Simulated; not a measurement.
`N#Cc1ccc[nH]1` + `OC(O)O` → `N#COC(O)O` + `c1cc[nH]c1`  (substitution at a C–C bond)

Program: an electronic-structure code. Geometries: PBE0-D4/def2-TZVP. ΔE: electronic, gas phase. CCSD(T)/CBS adds triple-zeta CCSD(T) − MP2 to the extrapolated MP2 energy (def2 sets, frozen cores). Functionals use def2-TZVPP. HSE06 is defined as in plane-wave codes. Each species was taken in one conformer, which may not be the lowest.

```tsv
level	ΔE (kJ/mol)
PBE-D4	81.0
HSE06-D4	85.4
BLYP	82.0
r2SCAN0	84.5
```

Q: What does CCSD(T)/CBS give? (An estimate is asked.)

A: The calculation gave: +92.2 kJ/mol. The listed levels differ from it by -11.2, -6.8, -10.2, -7.7 kJ/mol.

Q: What do rigid-rotor, harmonic-oscillator terms from PBE0-D4/def2-TZVP frequencies (298.15 K, 1 bar) make of the CCSD(T)/CBS value? (Best estimate.)

A: Computed: ΔZPE = -1.2 kJ/mol, ΔH = +90.3 kJ/mol, ΔS = -7 J/(mol·K), ΔG = +92.3 kJ/mol.

Largest T1 diagnostic among the species: 0.014.

In def2-TZVPP, CCSD(T) changes the Hartree–Fock value by +4.4 kJ/mol (the triples alone add −0.9 kJ/mol) and MP2 changes it by +11.7 kJ/mol. From PBE to PBE0 (25 % exact exchange), in def2-TZVPP and without D4, ΔE moves by +4.0 kJ/mol.

CCSD(T)/CBS has its own doubt, a few kJ/mol and more with outer-core shells, so smaller differences from it don't rank the levels.

Wall times of runs on species here (8 to 11 atoms): PBE-D4/def2-TZVPP single point (4 runs), 1.4 to 3.1 s each; PBE0-D4/def2-TZVP vibrational analysis (4 runs), 61 s to 3.5 min each. They ran on 2 to 4 threads of Arm Neoverse V1 or Arm Neoverse V2 (where recorded). Some hosts were shared with other jobs. The program was a development build.
